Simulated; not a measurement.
The numbers below are computed, except where a source is named.
Question: Lr2+, 101 electrons, occupied as [Rn] 5f14 7s1 (the NIST ground configuration). Code: a radial shooting solver on a logarithmic mesh with Libxc functionals. Model: scalar-relativistic Kohn-Sham, r2SCAN, spin-polarised, spherical densities, finite nucleus; open shells are filled with parallel spins first (spin-orbit coupling, left out, can overturn this in heavy ions); meta-GGA in the generalised Kohn-Sham scheme; Fermi nuclear charge, rms radius 5.95 fm (estimated from 0.836 A^(1/3) + 0.57 fm). Some entries of the table are withheld. Estimate them.

| orbital | occ. | eigenvalue (hartree) | r(max) (bohr) | <r> (bohr) |
|---|---|---|---|---|
| 1s up | 1 | -5656.624 | 0.006490 | 0.01142 |
| 1s down | 1 | -5656.624 | 0.006490 | 0.01142 |
| 2s up | 1 | -1108.797 | 0.04014 | 0.04789 |
| 2s down | 1 | -1108.797 | 0.04014 | 0.04789 |
| 2p up | 3 | -878.2309 | 0.03566 | 0.04633 |
| 2p down | 3 | -878.2307 | 0.03566 | 0.04633 |
| 3s up | 1 | -290.7531 | 0.1147 | 0.1240 |
| 3s down | 1 | -290.7530 | 0.1147 | 0.1240 |
| 3p up | 3 | -228.1679 | 0.1205 | 0.1311 |
| 3p down | 3 | -228.1678 | 0.1205 | 0.1311 |
| 3d up | 5 | -183.0538 | 0.09926 | 0.1202 |
| 3d down | 5 | -183.0536 | 0.09926 | 0.1202 |
| 4s up | 1 | -79.51298 | 0.2543 | 0.2657 |
| 4s down | 1 | -79.51245 | 0.2543 | 0.2657 |
| 4p up | 3 | -59.12641 | 0.2774 | 0.2913 |
| 4p down | 3 | -59.12579 | 0.2774 | 0.2913 |
| 4d up | 5 | -41.84490 | 0.2799 | 0.3010 |
| 4d down | 5 | -41.84423 | 0.2799 | 0.3010 |
| 4f up | 7 | -24.73712 | 0.2389 | 0.2898 |
| 4f down | 7 | -24.73661 | 0.2389 | 0.2898 |
| 5s up | 1 | -19.09511 | 0.5156 | 0.5373 |
| 5s down | 1 | -19.09470 | 0.5156 | 0.5373 |
| 5p up | 3 | -12.54534 | 0.5795 | 0.6115 |
| 5p down | 3 | -12.54501 | 0.5795 | 0.6115 |
| 5d up | 5 | -6.53166 | 0.6430 | 0.7026 |
| 5d down | 5 | -6.53081 | 0.6429 | 0.7026 |
| 6s up | 1 | (1) | 1.074 | 1.176 |
| 6s down | 1 | (2) | 1.075 | 1.176 |
| 6p up | 3 | -1.73253 | (3) | 1.496 |
| 6p down | 3 | -1.72917 | (4) | 1.486 |
| 5f up | 7 | -1.04966 | 0.7611 | 0.9846 |
| 5f down | 7 | -1.04704 | 0.7608 | 0.9814 |
| 7s up | 1 | (5) | 2.708 | 3.003 |
| 7s down | 0 | (6) | 2.682 | 3.032 |

Answer: 
(1) 6s up eigenvalue (hartree): -3.25924
(2) 6s down eigenvalue (hartree): -3.25917
(3) 6p up r(max) (bohr): 1.314
(4) 6p down r(max) (bohr): 1.313
(5) 7s up eigenvalue (hartree): -0.68800
(6) 7s down eigenvalue (hartree): -0.61518

Cost: the calculation behind this took 0.34 s of wall time on one thread (processor not recorded).
